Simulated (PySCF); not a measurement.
C2H4F3PSi2.
Geometry (GFN2-xTB, Å), atoms numbered from 1 in this order:
```xyz
12
C2H4F3PSi2 angstrom
C      0.336    2.604    0.871
C      0.109    1.599    0.249
Si    -0.332    0.036   -0.651
P     -2.334   -0.778   -0.018
Si     1.383   -1.439   -0.339
F      1.687   -1.936    1.141
F      1.274   -2.809   -1.140
F      2.795   -0.886   -0.813
H      0.549    3.487    1.403
H     -0.459    0.397   -2.076
H     -2.068   -0.743    1.343
H     -2.939    0.468    0.003
```

Method used: TDDFT wB97X-D/def2-SVPD, vertical, gas phase, core orbitals frozen in the response (PySCF 2.14.0, density-fitted response routines).

Transition dipole moments from the ground state, in atomic units and in the frame of the coordinates above (overall signs are arbitrary), for the states with f of 0.002 or more among the lowest 8:

```tsv
state	E (eV)	μx	μy	μz
S2	5.957	0.696	0.500	-0.051
S3	6.093	-0.156	0.097	-0.066
S4	6.348	0.134	0.221	0.012
S5	6.650	-0.315	-0.302	-0.071
S6	6.833	0.538	0.384	0.226
S7	7.041	-0.311	0.011	0.279
S8	7.321	-0.353	-0.396	-0.324
```

What oscillator strength does each state have?

f = (2/3) ΔE |μ|² with ΔE in hartree (27.2114 eV).

```tsv
state	|μ|² (au)	|μ| (D)	f
S2	0.736	2.18	0.107
S3	0.038	0.50	0.006
S4	0.067	0.66	0.010
S5	0.195	1.12	0.032
S6	0.487	1.77	0.082
S7	0.175	1.06	0.030
S8	0.386	1.58	0.069
```

What angle do the transition dipoles of S4 and S6 make?

|cos θ| = |μa·μb| / (|μa| |μb|) = 0.88, so θ ≈ 28° (taken between 0 and 90°, since the signs are arbitrary).

What peak molar absorption coefficient would the strongest computed level give as a lone Gaussian band 0.5 eV wide at half height?

ε(max) = 2.175×10⁸ f / FWHM, with the width in cm⁻¹. S2: 2.175×10⁸ × 0.1075 / 4033 ≈ 5800 L mol⁻¹ cm⁻¹.

One conformer stands for the species.

The TDDFT wB97X-D/def2-SVPD run behind this (12 atoms in its input) took 97 s (wall time) on one thread of Arm Neoverse N1, with a peak memory of 0.89 GiB. The host was shared with other jobs, which can slow a run.
